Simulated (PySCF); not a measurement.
# Relativistic terms along the 14-electron series

Hartree-Fock calculated with PySCF 2.14 for the closed shells 1s1/2, 2s1/2, 2p1/2, 2p3/2, 3s1/2, 3p1/2, each ion in its own even-tempered s, p basis with a Gaussian nucleus. DC is four-component Dirac-Coulomb; Gaunt and Breit enter at first order (for levels, after relaxing the spinors in their mean field); X2C-1e keeps the bare 1/r₁₂; QED is absent.

Interval 2p3/2 − 2p1/2 (occupied levels) in eV:

```json
{"ion": "Mo²⁸⁺", "bare X2C-1e": "123.8", "screened X2C-1e": "118.1", "DC": "117.4", "DC+Breit": "115.6", "bare/DC+Breit": "1.071", "screened/DC+Breit": "1.022"}
{"ion": "In³⁵⁺", "bare X2C-1e": "237.8", "screened X2C-1e": "228.0", "DC": "227.1", "DC+Breit": "223.8", "bare/DC+Breit": "1.062", "screened/DC+Breit": "1.019"}
{"ion": "Ba⁴²⁺", "bare X2C-1e": "422.3", "screened X2C-1e": "406.8", "DC": "405.5", "DC+Breit": "400.2", "bare/DC+Breit": "1.055", "screened/DC+Breit": "1.016"}
{"ion": "Eu⁴⁹⁺", "bare X2C-1e": "706.7", "screened X2C-1e": "683.0", "DC": "681.6", "DC+Breit": "673.2", "bare/DC+Breit": "1.050", "screened/DC+Breit": "1.014"}
{"ion": "Yb⁵⁶⁺", "bare X2C-1e": "1130", "screened X2C-1e": "1094", "DC": "1093", "DC+Breit": "1081", "bare/DC+Breit": "1.045", "screened/DC+Breit": "1.013"}
{"ion": "Pt⁶⁴⁺", "bare X2C-1e": "1848", "screened X2C-1e": "1795", "DC": "1795", "DC+Breit": "1775", "bare/DC+Breit": "1.041", "screened/DC+Breit": "1.011"}
{"ion": "Fr⁷³⁺", "bare X2C-1e": "3086", "screened X2C-1e": "3002", "DC": "3006", "DC+Breit": "2974", "bare/DC+Breit": "1.038", "screened/DC+Breit": "1.010"}
{"ion": "Cf⁸⁴⁺", "bare X2C-1e": "5544", "screened X2C-1e": "5401", "DC": "5418", "DC+Breit": "5361", "bare/DC+Breit": "1.034", "screened/DC+Breit": "1.008"}
{"ion": "Db⁹¹⁺", "bare X2C-1e": "7939", "screened X2C-1e": "7736", "DC": "7771", "DC+Breit": "7688", "bare/DC+Breit": "1.033", "screened/DC+Breit": "1.006"}
```

The bare one-electron operator overshoots most at low Z (ratio 1.07 for Mo²⁸⁺, 1.03 for Db⁹¹⁺), because the two-electron spin-orbit terms, set mainly by the inner electrons, fall against the nuclear term as σ/Z; here (ratio − 1) × Z is 3.0 for the first ion and 3.4 for the last. From Z = 49 to 105 the DC+Breit interval grows as Z to the power 4.64.

Run times: 9 timed runs behind this took 54 s to 2.1 min of wall time each (median 71 s), on one thread of various AMD EPYC, Arm Neoverse and Intel Xeon processors. The hosts were shared with other jobs, which can slow a run.
